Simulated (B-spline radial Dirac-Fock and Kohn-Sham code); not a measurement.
Auger parameter of uranium: the M5 level and its strongest M5-NN line

Model: Dirac-Fock energy differences between relaxed states, corrected for Breit and QED terms. Program: a radial atomic solver. The modified Auger parameter α′ is the binding energy plus the kinetic energy of the Auger electron; it does not depend on the energy zero. For free ions it tends to fall with charge, since less charge screens the final holes.

```tsv
species	configuration	binding 3d5/2 (eV)	Auger line	kinetic (eV)	α′ (eV)
U	[Rn] 5f3 6d1 7s2	3559.9	N6N7 J=6	2735.1	6295.0
U	[Rn] 5f3 6d3	3557.3	N6N7 J=6	2738.9	6296.2
U	[Rn] 5f1 6d3 7s2	3571.4	N6N7 J=6	2722.5	6293.9
U⁺	[Rn] 5f3 7s2	3568.2	N6N7 J=6	2725.2	6293.4
U²⁺	[Rn] 5f4	3568.6	N6N7 J=6	2725.0	6293.6
U³⁺	[Rn] 5f3	3584.3	N6N7 J=6	2707.3	6291.6
U⁴⁺	[Rn] 5f2	3601.9	N6N7 J=6	2688.2	6290.1
U⁵⁺	[Rn] 5f1	3621.1	N6N7 J=6	2667.9	6289.0
U⁶⁺	[Xe] 4f14 5d10 6s2 6p6	3641.8	N6N7 J=6	2646.5	6288.3
U⁷⁺	[Xe] 4f14 5d10 6s2 6p5	3658.8	N6N7 J=6	2629.1	6287.9
```

Values without a named source are computed, but for edge energies of neutral atoms, which are taken from tables.
